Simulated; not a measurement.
Ionisation of the curium ion Cm3+, [Rn] 5f7, to [Rn] 5f6 as the strength of local exchange is varied. All-electron calculation, Dirac Kohn-Sham, Slater X-alpha exchange (alpha = 2/3 is LDA exchange), no correlation, spin-unpolarised, spherical densities, point nucleus; open shells fill j = l - 1/2 first. Program: a radial shooting solver on a logarithmic mesh with Libxc functionals.

| alpha | E(Cm3+) (hartree) | exchange (hartree) | IE (eV) | -e of the level emptied (eV) | <r> of it (bohr) |
|---|---|---|---|---|---|
| 0.589 | -31282.1675 | -433.9304 | 33.601 | 26.297 (5f7/2) | 1.254 |
| 0.656 | -31331.5681 | -484.0751 | 35.280 | 27.840 (5f7/2) | 1.234 |
| 0.667 | -31339.6863 | -492.3231 | 35.560 | 28.099 (5f7/2) | 1.231 |
| 0.742 | -31395.0951 | -548.6735 | 37.501 | 29.894 (5f7/2) | 1.211 |
| 0.787 | -31428.3885 | -582.5795 | 38.692 | 31.000 (5f7/2) | 1.200 |
| 0.881 | -31498.0509 | -653.6366 | 41.244 | 33.380 (5f7/2) | 1.177 |
| 0.931 | -31535.1694 | -691.5603 | 42.636 | 34.682 (5f7/2) | 1.165 |
| 1.043 | -31618.4760 | -776.8302 | 45.838 | 37.691 (5f7/2) | 1.141 |

NIST Atomic Spectra Database: 37.7 +/- 0.4 eV (semi-empirical). The Delta-SCF value meets it near alpha = 0.75. Spin polarisation and multiplet splitting are left out, so open shells lie too high by an amount that depends on their filling.

Beside tabulated values, note that spin-unpolarised runs miss the spin-polarisation part of the exchange energy of open shells.

Time and hardware: 16 timed runs behind this needed 0.26 to 0.28 s of wall time each (median 0.28 s), on one thread (processor not recorded).
